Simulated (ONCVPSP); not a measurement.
**Building the ONCV potential for Np (PBE, scalar-relativistic).**

```json
{"Element": "neptunium", "Generator": "ONCVPSP 4.0.1", "Type": "optimised norm-conserving Vanderbilt (ONCV)", "Functional": "PBE", "Relativity": "scalar-relativistic", "Frozen core": "[Xe] 4f14 5d10", "Valence charge": "15", "Reference configuration": "5f4 6s2 6p6 6d1 7s2", "Partial waves": "6s+7s: rc 2.00 bohr, ncon 4, nbas 8, qcut 6.6 1/bohr, 2 projectors; 6p: rc 2.05 bohr, ncon 4, nbas 8, qcut 3.5 1/bohr, 2 projectors, debl 2.8 Ha; 6d: rc 4.00 bohr, ncon 5, nbas 10, qcut 4.4 1/bohr, 1 projector; 5f: rc 1.45 bohr, ncon 4, nbas 8, qcut 13.1 1/bohr, 2 projectors, debl 2.5 Ha", "Local potential": "polynomial inside 0.95 bohr (lpopt 5, dvloc0 0 Ha)", "Core correction": "polynomial model core, fcfact 0.7"}
```

All-electron outer shells of the reference configuration (PBE, scalar-relativistic, ld1.x):

| shell | level (eV) | outermost node (bohr) | outermost maximum (bohr) |
| --- | --- | --- | --- |
| 5d | -104.66 | 0.42 | 0.78 |
| 6s | -49.96 | 0.76 | 1.32 |
| 6p | -23.99 | 0.87 | 1.58 |
| 7s | -4.30 | 1.71 | 3.42 |
| 5f | -4.27 | 0.43 | 1.02 |
| 6d | -2.26 | 1.05 | 2.35 |
| 7p | -1.14 | 2.17 | 4.92 |

**Question.** Is a potential produced?

**Answer.** No. ONCVPSP 4.0.1 stopped with "ERROR pspot: first pseudo wave function has node, program will stop": the optimised pseudo-wave of the first projector has a node, so the radial equation cannot be inverted for a potential. It happened in the s channel.

Run time: the ONCVPSP run behind this lasted 0.41 s of wall time on one thread (processor not recorded).
